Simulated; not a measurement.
Results of a calculation; reference values are marked as such.
Es5+, configuration [Rn] 5f8 (the NIST ground configuration).

Code: a radial shooting solver on a logarithmic mesh with Libxc functionals. Model: Dirac Kohn-Sham, PBE, spin-unpolarised, spherical densities, point nucleus; open shells fill j = l - 1/2 first.

Energy parts (hartree):
part                       energy
total                 -34001.9141
kinetic                43766.4710
electron-nucleus      -89531.1777
Hartree                12310.9483
exchange-correlation    -548.1557

Orbitals (lengths in bohr, moments of r in powers of bohr):
orbital,occ.,eigenvalue (hartree),<1/r>,<r^4>,<r>,small-component weight
1s1/2,2,-5109.555,142.0,1.303e-07,0.01216,1.52e-01
2s1/2,2,-983.7689,36.48,0.00001700,0.05021,3.64e-02
2p1/2,2,-950.2880,36.29,9.513e-06,0.04023,3.65e-02
2p3/2,4,-746.0536,24.82,0.00002060,0.05148,2.98e-02
3s1/2,2,-255.7982,13.12,0.0006044,0.1313,1.26e-02
3p1/2,2,-240.6915,12.99,0.0005064,0.1228,1.26e-02
3p3/2,4,-192.7228,9.940,0.0008869,0.1430,1.06e-02
3d3/2,4,-169.7426,9.844,0.0005503,0.1227,1.05e-02
3d5/2,6,-160.4735,9.283,0.0006424,0.1285,1.00e-02
4s1/2,2,-69.65858,5.622,0.01183,0.2835,4.71e-03
4p1/2,2,-62.72984,5.498,0.01184,0.2808,4.60e-03
4p3/2,4,-49.76454,4.456,0.01947,0.3193,3.84e-03
4d3/2,4,-39.04047,4.282,0.01956,0.3132,3.63e-03
4d5/2,6,-36.73034,4.085,0.02230,0.3243,3.45e-03
4f5/2,6,-22.60389,3.844,0.02103,0.3075,3.11e-03
4f7/2,8,-21.96625,3.770,0.02238,0.3128,3.04e-03
5s1/2,2,-17.81007,2.546,0.1939,0.5773,1.63e-03
5p1/2,2,-14.97896,2.430,0.2250,0.5954,1.52e-03
5p3/2,4,-11.63940,2.035,0.3721,0.6754,1.24e-03
5d3/2,4,-7.53743,1.821,0.5669,0.7375,1.03e-03
5d5/2,6,-7.03772,1.743,0.6542,0.7642,9.68e-04
6s1/2,2,-4.35821,1.100,4.001,1.231,4.29e-04
6p1/2,2,-3.46562,0.9954,5.803,1.343,3.59e-04
6p3/2,4,-2.84533,0.8390,10.09,1.544,2.74e-04
5f5/2,6,-2.51146,1.294,2.596,1.010,5.67e-04
5f7/2,2,-2.43323,1.264,2.843,1.033,5.45e-04

The highest occupied level is 5f7/2 at -66.211 eV. Summed over all electrons, <r^2> = 41.77 bohr^2, which gives a Langevin (diamagnetic) susceptibility term of -33.1 x 10^-6 cm^3/mol. The density falls to 0.001 e/bohr^3 at r = 3.08 bohr.

Timing: the run behind this needed 0.19 s of wall time on one thread (processor not recorded).
